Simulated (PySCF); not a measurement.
PySCF job for siletan-1-amine (C3H9NSi), SMILES C1C[SiH](C1)N, PBE/def2-TZVP. Coordinates come from a PBE0-D3(BJ)/def2-SVP optimisation. One conformer was computed; it need not be the lowest.

```python
import numpy as np
from pyscf import gto, scf, dft, lo
from pyscf.data import radii
from pyscf.prop.polarizability import rks as pol

mol = gto.M(
    atom='''
    N     2.12002538   -0.23166745   -0.33609549
    Si    0.56011931    0.34581505    0.11036651
    C    -0.94923181    0.39007166   -1.04171316
    C    -1.77393284   -0.07129908    0.18850951
    C    -0.66862866   -0.75708435    1.03464302
    H     2.26103488   -1.09184585   -0.85071784
    H     2.91565019    0.38912018   -0.40813152
    H     0.80039617    1.66254310    0.77894733
    H    -1.28260078    1.30746142   -1.54821765
    H    -0.89004283   -0.41595603   -1.79327744
    H    -2.63994738   -0.71188036   -0.04781976
    H    -2.16617603    0.80710500    0.72748562
    H    -0.78308869   -0.72481543    2.12762760
    H    -0.54631376   -1.81160007    0.73300494
    ''',
    basis='def2-TZVP',
    charge=0,
    spin=0,
    max_memory=1600,
    verbose=4,
)
mf = dft.RKS(mol, xc='pbe').density_fit(auxbasis='def2-universal-jkfit')
mf.grids.level = 3
mf.conv_tol = 1e-10
mf.max_cycle = 100
mf.kernel()
mf.analyze()

# [left out here: the lines that compute and print the populations, bond orders and multipoles]
```

It prints:

```
PySCF version 2.14.0

[INPUT] verbose = 4
[INPUT] num. atoms = 14
[INPUT] num. electrons = 48
[INPUT] charge = 0
[INPUT] spin (= nelec alpha-beta = 2S) = 0
[INPUT] symmetry False subgroup None
[INPUT] Mole.unit = angstrom
[INPUT] Symbol           X                Y                Z      unit          X                Y                Z       unit  Magmom
[INPUT]  1 N      2.120025380000  -0.231667450000  -0.336095490000 AA    4.006267345327  -0.437788032476  -0.635128427801 Bohr   0.0
[INPUT]  2 Si     0.560119310000   0.345815050000   0.110366510000 AA    1.058472092980   0.653495734253   0.208562477224 Bohr   0.0
[INPUT]  3 C     -0.949231810000   0.390071660000  -1.041713160000 AA   -1.793788149625   0.737128606354  -1.968552572755 Bohr   0.0
[INPUT]  4 C     -1.773932840000  -0.071299080000   0.188509510000 AA   -3.352247230972  -0.134735734133   0.356231345776 Bohr   0.0
[INPUT]  5 C     -0.668628660000  -0.757084350000   1.034643020000 AA   -1.263525046435  -1.430682074694   1.955191944493 Bohr   0.0
[INPUT]  6 H      2.261034880000  -1.091845850000  -0.850717840000 AA    4.272736681289  -2.063289626743  -1.607623726882 Bohr   0.0
[INPUT]  7 H      2.915650190000   0.389120180000  -0.408131520000 AA    5.509780334136   0.735330569741  -0.771256795602 Bohr   0.0
[INPUT]  8 H      0.800396170000   1.662543100000   0.778947330000 AA    1.512529552451   3.141751129285   1.471997119161 Bohr   0.0
[INPUT]  9 H     -1.282600780000   1.307461420000  -1.548217650000 AA   -2.423764201354   2.470744002235  -2.925707339718 Bohr   0.0
[INPUT] 10 H     -0.890042830000  -0.415956030000  -1.793277440000 AA   -1.681937187833  -0.786042976561  -3.388803226961 Bohr   0.0
[INPUT] 11 H     -2.639947380000  -0.711880360000  -0.047819760000 AA   -4.988777531463  -1.345258913857  -0.090366249742 Bohr   0.0
[INPUT] 12 H     -2.166176030000   0.807105000000   0.727485620000 AA   -4.093479434298   1.525207403767   1.374748581359 Bohr   0.0
[...]
MO #190 energy= 4.11103174056164   occ= 0
MO #191 energy= 4.1961946624697    occ= 0
MO #192 energy= 4.23413402191328   occ= 0
MO #193 energy= 4.24579075859933   occ= 0
MO #194 energy= 4.27802686791589   occ= 0
MO #195 energy= 4.32932256453976   occ= 0
MO #196 energy= 4.37724388915423   occ= 0
MO #197 energy= 4.42158074696735   occ= 0
MO #198 energy= 4.43449313716374   occ= 0
MO #199 energy= 4.57898713355366   occ= 0
MO #200 energy= 4.67268528249667   occ= 0
MO #201 energy= 4.75407279018828   occ= 0
MO #202 energy= 4.76717304847278   occ= 0
MO #203 energy= 4.79485435363977   occ= 0
MO #204 energy= 4.9406991836025    occ= 0
MO #205 energy= 4.97802513074098   occ= 0
MO #206 energy= 5.19160792249534   occ= 0
MO #207 energy= 5.57536210459924   occ= 0
MO #208 energy= 6.25096044675097   occ= 0
MO #209 energy= 6.27872311385414   occ= 0
MO #210 energy= 6.81039379809788   occ= 0
MO #211 energy= 11.6971103038444   occ= 0
MO #212 energy= 22.0243741070214   occ= 0
MO #213 energy= 22.054744872315    occ= 0
MO #214 energy= 22.159080376875    occ= 0
MO #215 energy= 31.4243590725868   occ= 0
 ** Mulliken pop on meta-lowdin orthogonal AOs  **
 ** Mulliken pop  **
pop of  0 N 1s            1.99989
pop of  0 N 2s            1.31899
pop of  0 N 3s            0.00164
pop of  0 N 4s            0.00206
pop of  0 N 5s            0.00013
pop of  0 N 2px           1.35239
pop of  0 N 2py           1.32014
pop of  0 N 2pz           1.67604
pop of  0 N 3px           0.00326
pop of  0 N 3py           0.00516
pop of  0 N 3pz           0.02192
pop of  0 N 4px           0.00080
pop of  0 N 4py           0.00059
pop of  0 N 4pz           0.00093
pop of  0 N 3dxy          0.00089
pop of  0 N 3dyz          0.00158
pop of  0 N 3dz^2         0.00162
pop of  0 N 3dxz          0.00057
pop of  0 N 3dx2-y2       0.00057
pop of  0 N 4dxy          0.00017
pop of  0 N 4dyz          0.00009
pop of  0 N 4dz^2         0.00020
pop of  0 N 4dxz          0.00009
pop of  0 N 4dx2-y2       0.00017
pop of  0 N 4f-3          0.00055
pop of  0 N 4f-2          0.00014
pop of  0 N 4f-1          0.00032
pop of  0 N 4f+0          0.00036
pop of  0 N 4f+1          0.00031
pop of  0 N 4f+2          0.00035
pop of  0 N 4f+3          0.00015
pop of  1 Si 1s           1.99998
pop of  1 Si 2s           1.99957
pop of  1 Si 3s           1.01186
pop of  1 Si 4s           0.00345
pop of  1 Si 5s           0.00039
pop of  1 Si 2px          1.99978
pop of  1 Si 2py          1.99978
pop of  1 Si 2pz          1.99979
pop of  1 Si 3px          0.58644
pop of  1 Si 3py          0.76206
pop of  1 Si 3pz          0.73924
pop of  1 Si 4px          0.00606
pop of  1 Si 4py          0.00616
pop of  1 Si 4pz          0.00699
pop of  1 Si 5px          0.00154
pop of  1 Si 5py          0.00073
pop of  1 Si 5pz          0.00068
pop of  1 Si 6px          0.00021
pop of  1 Si 6py          0.00010
pop of  1 Si 6pz          0.00011
pop of  1 Si 3dxy         0.00600
pop of  1 Si 3dyz         0.00658
pop of  1 Si 3dz^2        0.00581
pop of  1 Si 3dxz         0.01516
pop of  1 Si 3dx2-y2      0.00558
pop of  1 Si 4dxy         0.00185
pop of  1 Si 4dyz         0.00139
pop of  1 Si 4dz^2        0.00089
pop of  1 Si 4dxz         0.00237
pop of  1 Si 4dx2-y2      0.00357
pop of  1 Si 4f-3         0.00062
pop of  1 Si 4f-2         0.00037
pop of  1 Si 4f-1         0.00012
pop of  1 Si 4f+0         0.00046
pop of  1 Si 4f+1         0.00036
pop of  1 Si 4f+2         0.00088
pop of  1 Si 4f+3         0.00033
pop of  2 C 1s            1.99985
pop of  2 C 2s            1.07965
pop of  2 C 3s            0.00195
pop of  2 C 4s            0.00273
pop of  2 C 5s            0.00029
pop of  2 C 2px           1.18118
pop of  2 C 2py           1.12331
pop of  2 C 2pz           1.07770
pop of  2 C 3px           0.00242
pop of  2 C 3py           0.00179
pop of  2 C 3pz           0.00262
pop of  2 C 4px           0.00070
pop of  2 C 4py           0.00042
pop of  2 C 4pz           0.00026
pop of  2 C 3dxy          0.00050
pop of  2 C 3dyz          0.00080
pop of  2 C 3dz^2         0.00116
pop of  2 C 3dxz          0.00102
pop of  2 C 3dx2-y2       0.00094
pop of  2 C 4dxy          0.00029
pop of  2 C 4dyz          0.00045
pop of  2 C 4dz^2         0.00020
pop of  2 C 4dxz          0.00023
pop of  2 C 4dx2-y2       0.00021
pop of  2 C 4f-3          0.00003
pop of  2 C 4f-2          0.00023
pop of  2 C 4f-1          0.00024
pop of  2 C 4f+0          0.00010
pop of  2 C 4f+1          0.00010
pop of  2 C 4f+2          0.00104
pop of  2 C 4f+3          0.00014
pop of  3 C 1s            1.99985
pop of  3 C 2s            1.01385
pop of  3 C 3s            0.00186
pop of  3 C 4s            0.00050
pop of  3 C 5s            0.00002
pop of  3 C 2px           1.03789
pop of  3 C 2py           1.09915
pop of  3 C 2pz           1.03238
pop of  3 C 3px           0.00262
pop of  3 C 3py           0.00161
pop of  3 C 3pz           0.00181
pop of  3 C 4px           0.00036
pop of  3 C 4py           0.00039
pop of  3 C 4pz           0.00033
pop of  3 C 3dxy          0.00061
pop of  3 C 3dyz          0.00091
pop of  3 C 3dz^2         0.00055
pop of  3 C 3dxz          0.00097
pop of  3 C 3dx2-y2       0.00144
pop of  3 C 4dxy          0.00043
pop of  3 C 4dyz          0.00026
pop of  3 C 4dz^2         0.00021
pop of  3 C 4dxz          0.00017
pop of  3 C 4dx2-y2       0.00017
pop of  3 C 4f-3          0.00025
pop of  3 C 4f-2          0.00062
pop of  3 C 4f-1          0.00006
pop of  3 C 4f+0          0.00011
pop of  3 C 4f+1          0.00023
pop of  3 C 4f+2          0.00010
pop of  3 C 4f+3          0.00019
pop of  4 C 1s            1.99985
pop of  4 C 2s            1.07581
pop of  4 C 3s            0.00179
pop of  4 C 4s            0.00242
pop of  4 C 5s            0.00024
pop of  4 C 2px           1.13585
pop of  4 C 2py           1.13195
pop of  4 C 2pz           1.11164
pop of  4 C 3px           0.00198
pop of  4 C 3py           0.00285
pop of  4 C 3pz           0.00174
pop of  4 C 4px           0.00053
pop of  4 C 4py           0.00020
pop of  4 C 4pz           0.00044
pop of  4 C 3dxy          0.00074
pop of  4 C 3dyz          0.00175
pop of  4 C 3dz^2         0.00068
pop of  4 C 3dxz          0.00066
pop of  4 C 3dx2-y2       0.00060
pop of  4 C 4dxy          0.00014
pop of  4 C 4dyz          0.00022
pop of  4 C 4dz^2         0.00049
pop of  4 C 4dxz          0.00020
pop of  4 C 4dx2-y2       0.00037
pop of  4 C 4f-3          0.00049
pop of  4 C 4f-2          0.00005
pop of  4 C 4f-1          0.00016
pop of  4 C 4f+0          0.00095
pop of  4 C 4f+1          0.00007
pop of  4 C 4f+2          0.00006
pop of  4 C 4f+3          0.00012
pop of  5 H 1s            0.75382
pop of  5 H 2s            0.00507
pop of  5 H 3s            0.00403
pop of  5 H 2px           0.00026
pop of  5 H 2py           0.00065
pop of  5 H 2pz           0.00139
pop of  6 H 1s            0.74616
pop of  6 H 2s            0.00513
pop of  6 H 3s            0.00409
pop of  6 H 2px           0.00051
pop of  6 H 2py           0.00051
pop of  6 H 2pz           0.00134
pop of  7 H 1s            1.10465
pop of  7 H 2s            0.00256
pop of  7 H 3s            0.00058
pop of  7 H 2px           0.00013
pop of  7 H 2py           0.00237
pop of  7 H 2pz           0.00066
pop of  8 H 1s            0.87688
pop of  8 H 2s            0.00340
pop of  8 H 3s            0.00232
pop of  8 H 2px           0.00018
pop of  8 H 2py           0.00043
pop of  8 H 2pz           0.00016
pop of  9 H 1s            0.88009
pop of  9 H 2s            0.00355
pop of  9 H 3s            0.00224
pop of  9 H 2px           0.00025
pop of  9 H 2py           0.00027
pop of  9 H 2pz           0.00036
pop of  10 H 1s           0.88430
pop of  10 H 2s           0.00356
pop of  10 H 3s           0.00238
pop of  10 H 2px          0.00036
pop of  10 H 2py          0.00028
pop of  10 H 2pz          0.00021
pop of  11 H 1s           0.88426
pop of  11 H 2s           0.00344
pop of  11 H 3s           0.00237
pop of  11 H 2px          0.00024
pop of  11 H 2py          0.00038
pop of  11 H 2pz          0.00024
pop of  12 H 1s           0.87517
pop of  12 H 2s           0.00347
pop of  12 H 3s           0.00235
pop of  12 H 2px          0.00015
pop of  12 H 2py          0.00011
pop of  12 H 2pz          0.00051
pop of  13 H 1s           0.87859
pop of  13 H 2s           0.00357
pop of  13 H 3s           0.00225
pop of  13 H 2px          0.00024
pop of  13 H 2py          0.00054
pop of  13 H 2pz          0.00011
 [note: PySCF takes these on meta-Lowdin orbitals]
 ** Mulliken atomic charges  **
charge of    0N =     -0.71207
charge of    1Si =      0.82274
charge of    2C =     -0.48257
charge of    3C =     -0.19990
charge of    4C =     -0.47505
charge of    5H =      0.23479
charge of    6H =      0.24225
charge of    7H =     -0.11096
charge of    8H =      0.11663
charge of    9H =      0.11323
charge of   10H =      0.10889
charge of   11H =      0.10907
charge of   12H =      0.11826
charge of   13H =      0.11471
Dipole moment(X, Y, Z, Debye):  0.81795, -0.48028, -0.80956
Mulliken charges [-0.6072  0.3716 -0.3092 -0.1597 -0.3041  0.2232  0.2283 -0.0461  0.1053
  0.0933  0.1038  0.0984  0.1075  0.0949] spin [0. 0. 0. 0. 0. 0. 0. 0. 0. 0. 0. 0. 0. 0.]
lowdin charges [-0.2514  0.1777 -0.3556 -0.2897 -0.3488  0.1529  0.1562 -0.0276  0.1239
  0.1363  0.1245  0.1384  0.1252  0.138 ] spin [0. 0. 0. 0. 0. 0. 0. 0. 0. 0. 0. 0. 0. 0.]
meta_lowdin charges [-0.7121  0.8227 -0.4826 -0.1999 -0.4751  0.2348  0.2423 -0.111   0.1166
  0.1132  0.1089  0.1091  0.1183  0.1147] spin [0. 0. 0. 0. 0. 0. 0. 0. 0. 0. 0. 0. 0. 0.]
IAO charges [-0.8338  0.9995 -0.5855 -0.2611 -0.577   0.268   0.2756 -0.1368  0.1451
  0.1412  0.1373  0.138   0.1468  0.1427] spin [0. 0. 0. 0. 0. 0. 0. 0. 0. 0. 0. 0. 0. 0.]
bond order N1-Si2: Mayer 1.160, Wiberg (Lowdin) 1.561
bond order Si2-C3: Mayer 0.959, Wiberg (Lowdin) 1.065
bond order Si2-C4: Mayer 0.059, Wiberg (Lowdin) 0.371
bond order C3-C4: Mayer 0.978, Wiberg (Lowdin) 1.212
bond order Si2-C5: Mayer 0.988, Wiberg (Lowdin) 1.070
bond order C3-C5: Mayer -0.053, Wiberg (Lowdin) 0.218
bond order C4-C5: Mayer 0.979, Wiberg (Lowdin) 1.210
bond order N1-H6: Mayer 0.917, Wiberg (Lowdin) 0.959
bond order N1-H7: Mayer 0.919, Wiberg (Lowdin) 0.956
bond order Si2-H8: Mayer 0.926, Wiberg (Lowdin) 0.883
bond order C3-H9: Mayer 0.944, Wiberg (Lowdin) 0.884
bond order C3-H10: Mayer 0.931, Wiberg (Lowdin) 0.855
bond order C4-H11: Mayer 0.938, Wiberg (Lowdin) 0.866
bond order C4-H12: Mayer 0.954, Wiberg (Lowdin) 0.850
bond order C5-H13: Mayer 0.945, Wiberg (Lowdin) 0.883
bond order C5-H14: Mayer 0.931, Wiberg (Lowdin) 0.853
dipole / D [ 0.8179 -0.4803 -0.8096] traceless quadrupole (Buckingham) / D A [[ 2.9566 -0.3403 -3.7758]
 [-0.3403 -0.1639  2.115 ]
 [-3.7758  2.115  -2.7927]]
ESP charges [-1.1884  0.8434 -0.6592  0.2279 -0.5193  0.4383  0.4321 -0.1483  0.1417
  0.1738 -0.009   0.0122  0.1009  0.154 ]
Isotropic polarizability 69.3861080695
Polarizability anisotropy 15.7843020635
```

Self-consistency was reached.

Cost: very roughly 2.2 core-minutes.
